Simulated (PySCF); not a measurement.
Species: C7H4FNS.
Cartesian coordinates in Å at the GFN2-xTB level; atoms count from 1:
```
atom  x, y, z in Å
F1     2.8159    1.6180   -0.2302
C2     2.1859    0.4573   -0.0783
N3     2.8684   -0.6318    0.0526
S4     1.8941   -1.9387    0.2255
C5     0.4271   -1.0050    0.1204
C6    -0.8988   -1.4132    0.1831
C7    -1.8760   -0.4475    0.0711
C8    -1.5516    0.9026   -0.1006
C9    -0.2417    1.3158   -0.1645
C10    0.7630    0.3523   -0.0527
H11   -1.1467   -2.4543    0.3151
H12   -2.9154   -0.7359    0.1165
H13   -2.3479    1.6266   -0.1833
H14    0.0231    2.3534   -0.2968
```

A PySCF run (density fitting, gas phase, GFN2-xTB geometry) gave HOMO -7.73 eV, LUMO -0.61 eV, dipole 3.98 D.

Task: Which of these levels was it?
A. WP04/def2-SVPD
B. BHandHLYP/pcSseg-1
C. PBE/pcSseg-0
D. HCTH407/6-311G**

Result: B. It is BHandHLYP/pcSseg-1. All candidates on this geometry:

```json
{"level and settings": "HCTH407/6-311G**", "kind": "GGA", "basis functions": "212", "SCF cycles": "16", "E (Eh)": "-822.0055", "HOMO (eV)": "-5.95", "LUMO (eV)": "-2.33", "dipole (D)": "3.44"}
{"level and settings": "PBE/pcSseg-0", "kind": "GGA", "basis functions": "102", "SCF cycles": "16", "E (Eh)": "-819.8727", "HOMO (eV)": "-6.10", "LUMO (eV)": "-2.39", "dipole (D)": "4.00"}
{"level and settings": "WP04/def2-SVPD, start guess huckel", "kind": "global hybrid fitted to proton shifts", "basis functions": "242", "SCF cycles": "18", "E (Eh)": "-834.6429", "HOMO (eV)": "-8.09", "LUMO (eV)": "-3.67", "dipole (D)": "3.82"}
{"level and settings": "BHandHLYP/pcSseg-1", "kind": "global hybrid", "basis functions": "197", "SCF cycles": "14", "E (Eh)": "-821.6190", "HOMO (eV)": "-7.73", "LUMO (eV)": "-0.61", "dipole (D)": "3.98"}
```

The nearest other candidate, by the summed differences of HOMO and LUMO, is PBE/pcSseg-0: its HOMO differs by +1.63 eV and its LUMO by -1.78 eV. Cycle counts include a coarse-grid stage where the run had one. All basis functions are spherical, in the Pople sets too. WP04 was designed for NMR shieldings or shifts; total energies of different functionals aren't comparable.

Wall time of the runs with 14 atoms in the input: PBE/pcSseg-0 NMR shielding, 27 s; BHandHLYP/pcSseg-1 NMR shielding, 42 s; HCTH407/6-311G** NMR shielding, 76 s; TDDFT WP04/def2-SVPD, 2.5 min. They ran on one thread of Intel Xeon at 2.7 GHz. The times give a sense of scale, and aren't a controlled comparison. The hosts were shared, so the times are rough.
